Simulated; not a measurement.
**One molecule, several partners**

CH₃NO (SMILES NC=O) beside different partners, each pair relaxed from a docking trial to one local arrangement, named by its closest contact against the van der Waals radii; a more strongly bound one may exist. Pairs that react, share a proton or have a doubtful reference are left out. Counterpoise interaction energies from the frozen fragments; negative means bound. Gas-phase electronic energies, without zero-point energy, by CCSD(T) at an estimated basis limit (MP2 extrapolated from triple and quadruple zeta, plus CCSD(T) − MP2 in triple zeta); the program, def2-TZVPPD and QZVPPD, frozen cores, on PBE0-D4/def2-TZVP (TZVPD for anions) structures. Extrapolation: Hartree–Fock as exp(−7.88 √X), correlation as X^−2.97.

```tsv
partner	closest contact, atom of CH₃NO first (Å)	interaction energy (kcal/mol)
CH₄	H···C 2.66	-1.54
Br⁻	H···Br 2.26	?
N₂	H···N 2.50	-1.54
NH₃	H···N 1.99	-8.74
Cl⁻	H···Cl 2.05	-23.84
SiH₄	N···Si 3.48	-1.47
```

Task: What is the interaction energy with Br⁻? (An estimate is asked for; the value comes from the calculation.)

Result: The calculation gives: -20.89 kcal/mol. It counts from the two fragments frozen as in the pair.

Task: Which of these pairs would not bind at these structures without electron correlation? (Judge from chemistry; the calculation decides.)

Result: The calculation gives: CH₄, SiH₄: the Hartree–Fock interaction is repulsive at this distance, so correlation does the binding there; at its own, longer distance Hartree–Fock may still bind a polar pair.

T1 diagnostic: at most 0.017. The filled d shells of Br are correlated in sets not built for that, so values that involve them are less sure.

For scale, one of the runs: CCSD(T)/def2-TZVPPD, 281 basis functions, launched by `dft run in.yaml --threads 4 --pin off --events-out ev --progress --plain --max-ram 9574MiB`. Hardware: 4 CPU threads of an Intel Xeon Platinum 8488C, shared host. Wall time 110 s; peak host memory 8.1 GiB.
